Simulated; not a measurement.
Pa III, configuration [Rn] 5f2 6d1. Calculated with a radial shooting solver on a logarithmic mesh with Libxc functionals: scalar-relativistic Kohn-Sham, r2SCAN, spin-unpolarised, spherical densities, finite nucleus; meta-GGA in the generalised Kohn-Sham scheme; Fermi nuclear charge, rms radius 5.6995 fm; hard spherical wall at 10 bohr.

Normalised radial functions P(r) = r R(r), r in bohr:

```
   r/bohr * 6s, o 7s (the largest magnitude, 0.974, reaches the edge; | marks zero, & curves that meet)
 0.002618                             |o *
 0.003048                             |o *
 0.003576                             |o *
 0.004163                             |o *
 0.004847                             |o *
 0.005688                             |o *
 0.006622                             |o *
 0.007771                             |o *
 0.009046                             |o *
  0.01062                             |o*
  0.01236                             |&
   0.0145                             o*
  0.01688                            *o
  0.01981                           *o|
  0.02307                          * o|
  0.02707                         * o |
  0.03151                        *  o |
  0.03668                        *  o |
  0.04305                        *  o |
  0.05012                         *  o|
  0.05881                           *o|
  0.06847                             o*
  0.08035                             | o *
  0.09354                             |  o  *
   0.1098                             |  o   *
   0.1278                             |  o  *
     0.15                             |o *
   0.1746                           *o|
   0.2032                      *   o  |
   0.2385                   *     o   |
   0.2776                   *     o   |
   0.3258                        *  o |
   0.3793                             |o*
   0.4451                             |   o     *
   0.5182                             |     o        *
   0.6081                             |    o        *
   0.7079                             |  o    *
   0.8308                          *o |
   0.9671               *       o     |
    1.135      *             o        |
    1.321  *                 o        |
    1.538   *                    o    |
    1.805       *                     o
    2.101             *               |      o
    2.466                   *         |            o
    2.871                        *    |               o
    3.369                           * |                o
    3.922                            *|               o
    4.602                             *            o
    5.358                             *        o
    6.288                             *    o
     7.32                             * o
     8.59                             *o
       10                             &
```

6s: eigenvalue -59.448 eV, 5 radial nodes at r = 0.0157, 0.0644, 0.165, 0.365, 0.799 bohr, <r> = 1.52 bohr, 90 % of the charge inside 2.16 bohr. 7s (empty): eigenvalue -13.933 eV, 6 radial nodes at r = 0.0157, 0.0643, 0.165, 0.363, 0.775, 1.78 bohr, <r> = 3.63 bohr, 90 % of the charge inside 5.16 bohr.

The run behind this took 0.22 s of wall time on one thread of Arm Neoverse N1. The host was shared with other jobs.
